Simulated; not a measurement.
Isolated molecules relaxed with PBE0-D4/def2-TZVP; ΔE leaves out vibrations. CBS: MP2 limit from def2 TZ/QZ plus the TZ coupled-cluster correction, frozen cores. DFT in def2-TZVPP. B3LYP here is the variant with VWN-RPA as its local correlation; programs differ in this. One conformer a species, not always the lowest.

`OB([SiH3])C(F)Cl` + `CC[Si]O` → `CC[Si]O[SiH3]` + `OBC(F)Cl`  (cleavage of the Si–B bond)

| level | ΔE (kJ/mol) | difference from CCSD(T)/CBS |
| --- | --- | --- |
| PBE-D4 | -98.7 | 26.0 |
| PBE0-D4 | -108.6 | 16.1 |
| B3LYP-D4 | -125.5 | -0.8 |
| ωB97M-V | -123.7 | 1.0 |
| B2PLYP | -127.2 | -2.5 |
| PBE | -97.0 | 27.7 |
| r2SCAN | -115.6 | 9.1 |
| PBE0 | -107.2 | 17.5 |
| B3LYP | -122.8 | 1.9 |
| HF/def2-TZVPP | -151.2 | -26.5 |
| MP2/def2-TZVPP | -130.1 | -5.4 |
| CCSD(T)/def2-TZVPP | -123.0 | 1.7 |
| HF/def2-QZVPP | -154.1 | -29.4 |
| SCS-MP2/def2-QZVPP | -136.2 | -11.5 |
| HF/CBS(def2) | -154.5 | -29.8 |
| CCSD/CBS(def2) | -128.8 | -4.1 |
| CCSD(T)/CBS | -124.7 | 0 |

Largest T1 diagnostic among the species: 0.013.

From PBE to PBE0 (25 % exact exchange), in def2-TZVPP and without D4, ΔE moves by −10.2 kJ/mol. In def2-TZVPP, CCSD(T) changes the Hartree–Fock value by +28.2 kJ/mol (the triples alone add +4.1 kJ/mol) and MP2 changes it by +21.1 kJ/mol.

CCSD(T)/CBS has its own doubt, a few kJ/mol and more with outer-core shells, so smaller differences from it don't rank the levels.

Wall-clock times of runs on species here (8 to 13 atoms): PBE-D4/def2-TZVPP single point (4 runs), 1.6 to 3 s each; B97M-V/def2-TZVPP single point (3 runs), 5.5 to 12 s each; MP2/def2-QZVPP single point (4 runs), 14 to 26 s each; CCSD(T)/def2-TZVPP single point (4 runs), 47 s to 4.5 min each. They ran on 2 to 4 threads of Arm Neoverse V1 or Arm Neoverse V2 (where recorded). Some hosts were shared, and the program was a development build.
